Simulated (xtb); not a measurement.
C4H10BO3, charge -1, singlet, from a rough starting geometry (a state made from the parent by changing its charge); xtb with GFN2-xTB.

The xtb input:
```
$ xtb mol.xyz --gfn 2 --chrg -1 --opt vtight --json

# file mol.xyz
18

C     -3.19208396    -0.56085318    -0.27439853
C     -2.41983315     0.63411488     0.17791786
O     -1.21596602     0.78765214    -0.39255207
B     -0.07992135     0.07124234     0.35001645
O     -0.16251592    -0.61553056     1.44051594
O      1.06890213     0.22343809    -0.50030406
C      2.23504662    -0.42759949    -0.05086571
C      3.44920498     0.46108552    -0.17055183
H     -4.22459589    -0.60343899     0.06206797
H     -3.20294450    -0.59360209    -1.44850657
H     -2.64647172    -1.45650967     0.00263055
H     -2.44262068     0.58351190     1.20081354
H     -3.01569089     1.58569468    -0.09442735
H      2.40483354    -1.39450272    -0.57099109
H      2.14947940    -0.67891018     0.97297538
H      4.42915647     0.00047999     0.10603554
H      3.25593953     1.39513635     0.41431617
H      3.55915138     0.79394794    -1.24955998
```

What the program printed (banner, timings and long lists left out):

```
   ID    Z sym.   atoms
    1    6 C      1, 2, 7, 8
    2    8 O      3, 5, 6
    3    5 B      4
    4    1 H      9-18

           -------------------------------------------------
          |                Calculation Setup                |
           -------------------------------------------------

           -------------------------------------------------
          |                 G F N 2 - x T B                 |
           -------------------------------------------------

          ...................................................
          :                      SETUP                      :
          :.................................................:
          :  # basis functions                  42          :
          :  # atomic orbitals                  42          :
          :  # shells                           26          :
          :  # electrons                        48          :
          :  max. iterations                   250          :
          :  Hamiltonian                  GFN2-xTB          :
          :  restarted?                      false          :
          :  GBSA solvation                  false          :
          :  PC potential                    false          :
          :  electronic temp.          300.0000000     K    :
          :  accuracy                    1.0000000          :
          :  -> integral cutoff          0.2500000E+02      :
          :  -> integral neglect         0.1000000E-07      :
          :  -> SCF convergence          0.1000000E-05 Eh   :
          :  -> wf. convergence          0.1000000E-03 e    :
          :  Broyden damping             0.4000000          :
          :  net charge                         -1          :
          :  unpaired electrons                  0          :
          ...................................................

 iter      E             dE          RMSdq      gap      omega  full diag
   1    -27.2995028 -0.272995E+02  0.650E+00    9.98       0.0  T
   2    -27.6066405 -0.307138E+00  0.364E+00    6.42       1.0  T
   3    -27.6168190 -0.101785E-01  0.180E+00    7.75       1.0  T
   4    -27.6211621 -0.434305E-02  0.697E-01    6.82       1.0  T
   5    -27.6298439 -0.868187E-02  0.212E-01    7.30       1.0  T
   6    -27.6297559  0.880226E-04  0.891E-02    7.38       1.0  T
   7    -27.6299027 -0.146776E-03  0.242E-02    7.33       1.0  T
   8    -27.6299065 -0.375309E-05  0.133E-02    7.31       1.8  T
[...]
 * total energy  :   -27.4085398 Eh     change       -0.6694460E-06 Eh
 * total energy  :   -27.4085403 Eh     change       -0.5236163E-06 Eh
 * total energy  :   -27.4085407 Eh     change       -0.3786030E-06 Eh
 * total energy  :   -27.4085412 Eh     change       -0.4257983E-06 Eh
 * total energy  :   -27.4085417 Eh     change       -0.5850813E-06 Eh
 * total energy  :   -27.4085426 Eh     change       -0.8246214E-06 Eh
 * total energy  :   -27.4085437 Eh     change       -0.1155067E-05 Eh
 * total energy  :   -27.4085451 Eh     change       -0.1415608E-05 Eh
 * total energy  :   -27.4085464 Eh     change       -0.1285954E-05 Eh
 * total energy  :   -27.4085473 Eh     change       -0.9123982E-06 Eh
 * total energy  :   -27.4085478 Eh     change       -0.4261098E-06 Eh
 * total energy  :   -27.4085478 Eh     change       -0.9358464E-07 Eh
   *** GEOMETRY OPTIMIZATION CONVERGED AFTER 37 ITERATIONS ***
         :: total energy             -27.408547848865 Eh    ::
[...]
largest (>0.10) Wiberg bond orders for each atom

 ---------------------------------------------------------------------------
     #   Z sym  total        # sym  WBO       # sym  WBO       # sym  WBO
 ---------------------------------------------------------------------------
     1   6 C    3.998 --     2 C    0.996     9 H    0.990    10 H    0.990
                            11 H    0.989
     2   6 C    3.977 --     3 O    1.034     1 C    0.996    13 H    0.968
                            12 H    0.964
     3   8 O    2.033 --     2 C    1.034     4 B    0.839
     4   5 B    3.358 --     5 O    1.649     3 O    0.839     6 O    0.839
     5   8 O    1.814 --     4 B    1.649
     6   8 O    2.033 --     7 C    1.034     4 B    0.839
     7   6 C    3.977 --     6 O    1.034     8 C    0.996    14 H    0.968
                            15 H    0.964
     8   6 C    3.998 --     7 C    0.996    16 H    0.990    18 H    0.990
                            17 H    0.989
     9   1 H    1.000 --     1 C    0.990
    10   1 H    0.999 --     1 C    0.990
    11   1 H    0.999 --     1 C    0.989
    12   1 H    1.000 --     2 C    0.964
    13   1 H    0.999 --     2 C    0.968
    14   1 H    0.999 --     7 C    0.968
    15   1 H    1.000 --     7 C    0.964
    16   1 H    1.000 --     8 C    0.990
    17   1 H    0.999 --     8 C    0.989
    18   1 H    0.999 --     8 C    0.990
 ---------------------------------------------------------------------------

Topologies differ in total number of bonds
Writing topology from bond orders to xtbtopo.mol

molecular dipole:
                 x           y           z       tot (Debye)
 q only:        0.015       0.048      -0.506
   full:        0.016       0.069      -0.638       1.632
molecular quadrupole (traceless):
                xx          xy          yy          xz          yz          zz
 q only:       -0.263       1.166       5.070       0.230       1.532      -4.807
  q+dip:       -0.440       0.791       5.888       0.192       1.795      -5.448
   full:        0.741       0.883       6.003       0.209       2.002      -6.744

optimized geometry written to: xtbopt.xyz

           -------------------------------------------------
          | TOTAL ENERGY              -27.408547848865 Eh   |
          | GRADIENT NORM               0.000095990689 Eh/α |
          | HOMO-LUMO GAP               7.745536010777 eV   |
           -------------------------------------------------

normal termination of xtb
```
